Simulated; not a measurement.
The neptunium ion Np62+, configuration [Ar] 3d10 4s2 4p1. Calculated with a radial shooting solver on a logarithmic mesh with Libxc functionals: scalar-relativistic Kohn-Sham, PBE, spin-polarised, spherical densities, finite nucleus; open shells are filled with parallel spins first (spin-orbit coupling, left out, can overturn this in heavy ions); Fermi nuclear charge, rms radius 5.7436 fm.

Unscreened Slater integrals over Kohn-Sham orbitals (hartree). They are taken over the spin-up orbitals. Empty in this configuration: 4d.

\begin{tabular}{lr}
integral & value \\ \hline
F0(4p,4p) & 3.0499 \\
F2(4p,4p) & 1.5737 \\
F0(4p,4s) & 3.1098 \\
G1(4p,4s) & 2.0746 \\
F0(4p,3d) & 3.8471 \\
F2(4p,3d) & 1.1473 \\
G1(4p,3d) & 0.37064 \\
G3(4p,3d) & 0.37903 \\
F0(4p,3p) & 3.7816 \\
F2(4p,3p) & 1.2210 \\
G0(4p,3p) & 0.33651 \\
G2(4p,3p) & 0.40284 \\
F0(4p,4d) & 3.0704 \\
F2(4p,4d) & 1.5567 \\
G1(4p,4d) & 1.9117 \\
G3(4p,4d) & 1.2332 \\
F0(4s,4s) & 3.1770 \\
F0(4s,3d) & 3.9580 \\
G2(4s,3d) & 0.39677 \\
F0(4s,3p) & 3.8883 \\
G1(4s,3p) & 0.40988 \\
F0(4s,4d) & 3.1344 \\
G2(4s,4d) & 1.5482 \\
F0(3d,3d) & 6.8310 \\
F2(3d,3d) & 3.5089 \\
F4(3d,3d) & 2.2645 \\
F0(3d,3p) & 6.3930 \\
F2(3d,3p) & 3.0733 \\
G1(3d,3p) & 3.3346 \\
G3(3d,3p) & 2.2151 \\
F0(3d,4d) & 3.9426 \\
F2(3d,4d) & 1.2313 \\
F4(3d,4d) & 0.63157 \\
G0(3d,4d) & 0.38643 \\
G2(3d,4d) & 0.50521 \\
G4(3d,4d) & 0.40212 \\
F0(3p,3p) & 6.1447 \\
F2(3p,3p) & 3.0619 \\
F0(3p,4d) & 3.8388 \\
F2(3p,4d) & 1.2284 \\
G1(3p,4d) & 0.30347 \\
G3(3p,4d) & 0.32193 \\
F0(4d,4d) & 3.1035 \\
F2(4d,4d) & 1.5704 \\
F4(4d,4d) & 1.0732 \\
\end{tabular}

Derived for the open shells (J is the average intra-shell exchange parameter used in DFT+U). 4p: J = F2/5 = 0.3147 hartree.

Time and hardware: the calculation behind this needed 0.17 s on one thread (processor not recorded).
